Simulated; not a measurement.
A set of 12 reactions (ligand exchange), with CCSD(T)/CBS values in kJ/mol:

```tsv
reaction	ΔE
`BB1OC1F` + `CC[SeH]` → `B[Se]CC` + `FC1BO1`	-104.5
`BNCS` + `[SiH3][SiH2]N[SiH2]Cl` → `BN([SiH2][SiH3])[SiH2]Cl` + `NCS`	34.9
`BNCS` + `N=C(O)[SiH3]` → `B/N=C(/O)[SiH3]` + `NCS`	50.6
`B[SiH](F)Cl` + H₂S → `B[SiH](F)S` + HCl	33.2
`[CH3][AlH][SiH](C)S` + CH₃SH → `CS[SiH](C)S` + `[CH3][AlH2]`	-69.7
`O=C([SeH])O[SiH3]` + `NB(N)O` → `NB(N)O[SiH3]` + `O=C(O)[SeH]`	-14.4
`[BH2][GeH2][CH3]` + `OB1CO1` → `BOB1CO1` + `[CH3][GeH3]`	-131.5
`[AlH2][B]([SiH3])[SiH3]` + CH₃NH₂ → `C[NH][AlH2]` + `[SiH3]B[SiH3]`	-96.6
`CN([SiH3])[SiH2]Cl` + `[OH][InH2]` → `[SiH3][O][InH2]` + `CN[SiH2]Cl`	-55.2
`OC#C[SiH3]` + `CO[SiH](O)Br` → `CO[SiH](Br)O[SiH3]` + `C#CO`	-59.9
`F[Si](F)(F)[SiH3]` + HBr → `F[Si](F)(F)Br` + SiH₄	-93.3
`F[BH][SnH2][SiH3]` + `[NH2][GeH2][OH]` → `[NH2][GeH2][O]BF` + `[SiH3][SnH3]`	-178.2
```

Gas-phase electronic energies from the program, PBE0-D4/def2-TZVP geometries. CCSD(T)/CBS adds triple-zeta CCSD(T) − MP2 to the extrapolated MP2 energy (def2 sets, frozen cores). This one scheme is used for every species. DFT in def2-TZVPP. B3LYP here is the variant with VWN-RPA as its local correlation; programs differ in this. Elements past krypton have def2 core potentials. For Br, Ge, In, Se, Sn outer-core shells are correlated without core-valence functions, which leaves a few kJ/mol of doubt a bond. Scalar relativity is left out up to krypton. Each species was taken in one conformer, which may not be the lowest. Close contacts that the SMILES don't draw, and that count in the energies: S···B 2.08 Å in `B[SiH](F)S`.

(1) Give the mean, mean absolute and largest difference (level minus CCSD(T)/CBS, kJ/mol) for: PBE-D4, r2SCAN-D4, B3LYP-D4, ωB97X-V, ωB97M-V, PBE, PBE0, B3LYP, MP2/def2-TZVPP, SCS-MP2/def2-TZVPP, CCSD(T)/def2-TZVPP, SCS-MP2/def2-QZVPP, HF/CBS(def2), MP2/CBS(def2). (Estimate.)

The largest T1 diagnostic in the set is 0.017, for `[OH][InH2]` (customary mark 0.02).

CCSD(T)/CBS is a level of theory with its own doubt, and the functionals carry their triple-zeta basis error, so these figures describe this set and don't rank the functionals.

Answers

(1) Computed: 
```csv
level,mean,mean absolute,largest
PBE-D4,3.8,11.6,-34.1
r2SCAN-D4,-0.9,5.4,-17.6
B3LYP-D4,-0.7,4.3,9.7
ωB97X-V,0.7,2.9,10.4
ωB97M-V,-1.9,3.7,-9.1
PBE,4.5,12.0,-31.6
PBE0,2.9,8.0,-18.6
B3LYP,0.5,7.5,13.3
MP2/def2-TZVPP,-4.0,4.9,-8.9
SCS-MP2/def2-TZVPP,-3.0,4.2,-10.9
CCSD(T)/def2-TZVPP,-0.1,1.9,-7.5
SCS-MP2/def2-QZVPP,-3.0,4.3,-10.2
HF/CBS(def2),-1.8,17.0,66.9
MP2/CBS(def2),-3.9,4.4,-12.6
```

Wall times of runs on species here (2 to 15 atoms): PBE-D4/def2-TZVPP single point (46 runs), 0.2 to 8 s each on 2 to 4 threads, plus one NVIDIA H100 GPU for 2 of the runs; wB97X-V/def2-TZVPP single point (46 runs), 0.45 to 14 s each on 2 to 4 threads, plus one NVIDIA H100 GPU for 2 of the runs; CCSD(T)/def2-QZVPP single point (8 runs), 0.95 s to 6.2 min each on 2 to 4 threads, plus one NVIDIA H100 GPU for one of the runs; PBE0-D4/def2-TZVP vibrational analysis (39 runs), 1.5 s to 6.3 min each on 2 to 4 threads. They ran on various AMD EPYC, Arm Neoverse and Intel Xeon processors (where recorded). Some hosts and some GPUs were shared, so the times are rough. The program was a development build.
